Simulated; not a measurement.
Ionisation ladder of praseodymium, from Pr I to Pr XXII. Each ion is in the ground configuration listed by NIST, and IE = E(next ion) - E(this ion). Calculated with a radial shooting solver on a logarithmic mesh with Libxc functionals: Dirac Kohn-Sham, relativistic LDA (MacDonald-Vosko exchange, VWN5 correlation), spin-unpolarised, spherical densities, finite nucleus; open shells fill j = l - 1/2 first; Fermi nuclear charge, rms radius 4.8919 fm.

species           configuration  E (hartree)  IE, Delta-SCF (eV)  -e(HOMO) (eV)   HOMO  <r> HOMO (bohr)  IE, NIST (eV)       kind  error (eV)
Pr I               [Xe] 4f3 6s2   -9220.9233               5.890          1.628  4f5/2             1.19          5.470  semi-emp.      +0.420
Pr II              [Xe] 4f3 6s1   -9220.7068              10.792          7.498  4f5/2             1.16          10.63  semi-emp.      +0.161
Pr III                 [Xe] 4f3   -9220.3102              22.111         14.327  4f5/2             1.13         21.624       exp.      +0.487
Pr IV                  [Xe] 4f2   -9219.4977              39.669         30.433  4f5/2             1.00          38.98  semi-emp.      +0.688
Pr V                   [Xe] 4f1   -9218.0399              59.684         49.308  4f5/2            0.925          57.53  semi-emp.      +2.154
Pr VI                      [Xe]   -9215.8465              87.943         75.705  5p3/2             1.56             82     theory      +5.943
Pr VII    [Kr] 4d10 4f1 5s2 5p4   -9212.6147              94.678         80.339  4f5/2            0.887             97     theory      -2.322
Pr VIII   [Kr] 4d10 4f1 5s2 5p3   -9209.1353              109.16         96.857  4f5/2            0.870            112     theory        -2.8
Pr IX     [Kr] 4d10 4f1 5s2 5p2   -9205.1239              134.87         113.99  4f5/2            0.854            131     theory        +3.9
Pr X          [Kr] 4d10 4f2 5s2   -9200.1675              138.69         125.92  4f5/2            0.863            148     theory        -9.3
Pr XI         [Kr] 4d10 5s2 5p1   -9195.0707              163.51         155.36  5p1/2             1.37            162     theory        +1.5
Pr XII            [Kr] 4d10 5s2   -9189.0619              201.01         192.29  5s1/2             1.27            196     theory        +5.0
Pr XIII           [Kr] 4d10 5s1   -9181.6747              218.42         209.75  5s1/2             1.25          217.0  semi-emp.        +1.4
Pr XIV                [Kr] 4d10   -9173.6481              350.04         334.46  4d5/2            0.693            350     theory        0.0
Pr XV                  [Kr] 4d9   -9160.7844              381.69         365.74  4d5/2            0.683            378     theory        +3.7
Pr XVI                 [Kr] 4d8   -9146.7577              414.04         397.75  4d5/2            0.673            412     theory        +2.0
Pr XVII                [Kr] 4d7   -9131.5420              447.09         430.45  4d5/2            0.664            445     theory        +2.1
Pr XVIII               [Kr] 4d6   -9115.1119              480.81         463.84  4d5/2            0.654            478     theory        +2.8
Pr XIX                 [Kr] 4d5   -9097.4425              515.19         497.89  4d5/2            0.646            516     theory        -0.8
Pr XX                  [Kr] 4d4   -9078.5095              555.27         537.50  4d3/2            0.631            554     theory        +1.3
Pr XXI                 [Kr] 4d3   -9058.1036              591.25         573.16  4d3/2            0.623            590     theory        +1.3
Pr XXII                [Kr] 4d2   -9036.3754              627.86         609.45  4d3/2            0.615            627     theory        +0.9

Reference values: NIST Atomic Spectra Database (exp. = measured, semi-emp. = semi-empirical, theory = theoretical value adopted there). The ionisation energy per charge of the ion left behind rises most, in proportion, at Pr XIV ([Kr] 4d10), from 16.801 to 25.003 eV. Against the entries that are not theoretical the mean signed error is +2.9 % and the largest +7.7 %. Spin polarisation and multiplet splitting are left out, so open shells lie too high by an amount that depends on their filling.

Beside tabulated values, note that spin-unpolarised runs miss the spin-polarisation part of the exchange energy of open shells.

Timing: 23 timed runs behind this took 0.09 to 0.14 s of wall time each (median 0.11 s), on one thread (processor not recorded).
